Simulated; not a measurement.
Species: Lr2+. Configuration: [Rn] 5f14 7s1 (the NIST ground configuration).

All-electron calculation, Dirac Kohn-Sham, exchange-only PBE, spin-unpolarised, spherical densities, point nucleus. Program: a radial shooting solver on a logarithmic mesh with Libxc functionals.

Energy parts (eV):
part                   energy
total             -1027997.67
kinetic            1367457.01
electron-nucleus  -2754157.98
Hartree             374714.36
exchange            -16011.06

Orbitals (lengths in bohr, moments of r in powers of bohr; r(90%) holds 90 % of the orbital's charge):
| orbital | occ. | eigenvalue (eV) | <r> | r(90%) | <r^4> |
|---|---|---|---|---|---|
| 1s1/2 | 2 | -153864.7 | 0.01138 | 0.0214 | 1.034e-07 |
| 2s1/2 | 2 | -30068.50 | 0.04689 | 0.0750 | 0.00001317 |
| 2p1/2 | 2 | -29069.29 | 0.03730 | 0.0643 | 7.257e-06 |
| 2p3/2 | 4 | -22222.77 | 0.04918 | 0.0801 | 0.00001720 |
| 3s1/2 | 2 | -7860.424 | 0.1231 | 0.183 | 0.0004695 |
| 3p1/2 | 2 | -7411.818 | 0.1149 | 0.175 | 0.0003903 |
| 3p3/2 | 4 | -5787.832 | 0.1361 | 0.204 | 0.0007290 |
| 3d3/2 | 4 | -5121.491 | 0.1165 | 0.181 | 0.0004476 |
| 3d5/2 | 6 | -4818.038 | 0.1225 | 0.189 | 0.0005295 |
| 4s1/2 | 2 | -2138.766 | 0.2651 | 0.380 | 0.009050 |
| 4p1/2 | 2 | -1931.281 | 0.2619 | 0.380 | 0.008977 |
| 4p3/2 | 4 | -1484.580 | 0.3018 | 0.435 | 0.01553 |
| 4d3/2 | 4 | -1169.144 | 0.2947 | 0.435 | 0.01528 |
| 4d5/2 | 6 | -1091.565 | 0.3059 | 0.451 | 0.01759 |
| 4f5/2 | 6 | -675.8933 | 0.2873 | 0.440 | 0.01576 |
| 4f7/2 | 8 | -653.9664 | 0.2926 | 0.447 | 0.01684 |
| 5s1/2 | 2 | -511.6914 | 0.5350 | 0.754 | 0.1432 |
| 5p1/2 | 2 | -424.9916 | 0.5498 | 0.781 | 0.1638 |
| 5p3/2 | 4 | -306.2765 | 0.6330 | 0.899 | 0.2882 |
| 5d3/2 | 4 | -182.5140 | 0.6869 | 0.996 | 0.4304 |
| 5d5/2 | 6 | -165.2018 | 0.7148 | 1.04 | 0.5065 |
| 5f5/2 | 6 | -27.9982 | 0.9749 | 1.55 | 2.782 |
| 5f7/2 | 8 | -25.3443 | 1.009 | 1.61 | 3.320 |
| 6s1/2 | 2 | -85.6829 | 1.173 | 1.67 | 3.418 |
| 6p1/2 | 2 | -59.4077 | 1.300 | 1.88 | 5.422 |
| 6p3/2 | 4 | -40.8599 | 1.579 | 2.29 | 12.04 |
| 6d3/2 | 0 | -15.2699 | 2.402 | 3.69 | 78.26 |
| 6d5/2 | 0 | -14.2699 | 2.552 | 3.92 | 98.83 |
| 7s1/2 | 1 | -17.6864 | 3.034 | 4.35 | 154.0 |
| 7p1/2 | 0 | -12.8452 | 3.632 | 5.23 | 318.4 |
| 7p3/2 | 0 | -10.8129 | 4.224 | 6.02 | 565.2 |

The highest occupied level is 7s1/2 at -17.686 eV. For comparison, the ionisation energy in NIST's Atomic Spectra Database is 21.80 eV (theoretical). In exact Kohn-Sham theory the highest level is minus the ionisation energy, but local and semilocal functionals leave it too shallow, through self-interaction and a potential that decays too fast; potentials with the right tail come closer.

Beside tabulated values, note that spin-unpolarised runs miss the spin-polarisation part of the exchange energy of open shells.

Timing: the run behind this took 0.32 s of wall time on one thread of Arm Neoverse N1. The host was shared, so the time is rough.
